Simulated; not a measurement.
CH5ClGeSi (`Cl[CH]1[SiH2][GeH2]1`). Total charge 0; spin multiplicity 1.

```xyz
9

Cl   -2.209   -0.819    0.681
C    -0.608   -0.083    0.743
Si    0.876   -0.938   -0.056
Ge    0.048    1.106   -0.742
H    -0.428    0.346    1.727
H     2.095   -1.124    0.768
H     0.537   -2.112   -0.891
H     0.571    2.465   -0.275
H    -0.880    1.158   -1.954
```

Problem. What are the harmonic wavenumbers in cm⁻¹ at PBE0-D4/def2-TZVP (finite differences of forces, unscaled)? (Estimate.)

Solution. Computed: 119, 170, 305, 375, 405, 454, 494, 575, 604, 676, 715, 826, 860, 900, 911, 1175, 2168, 2195, 2231, 2267, 3142.

Problem. Is this a minimum?

Solution. Yes, all 21 modes are real.

Problem. Give the ideal-gas thermochemistry at 298.15 K and 1 bar (rigid rotor, harmonic oscillator; point group C1, symmetry number 1).

Solution. Zero-point energy 129.0 kJ/mol; H(298) − E = 148.6 kJ/mol; entropy 341.5 J/(mol·K), of which translation 171.6, rotation 117.0, vibration 52.9; G(298) − E = 46.7 kJ/mol.

Problem. And at 400, 500, 600, 800 and 1000 K?

Solution. 
| T (K) | H − E (kJ/mol) | S (J/mol/K) | G − E (kJ/mol) |
| --- | --- | --- | --- |
| 400 | 160.3 | 375.3 | 10.2 |
| 500 | 173.5 | 404.6 | -28.8 |
| 600 | 187.8 | 430.7 | -70.6 |
| 800 | 219.1 | 475.5 | -161.4 |
| 1000 | 252.9 | 513.2 | -260.3 |

Wall-clock times of runs on this molecule (9 atoms): PBE0-D4/def2-TZVP relaxation, 20 s; PBE0-D4/def2-TZVP vibrational analysis, 1.7 min. They ran on 4 threads of Arm Neoverse V2. The hosts were shared with other jobs. The program was a development build.
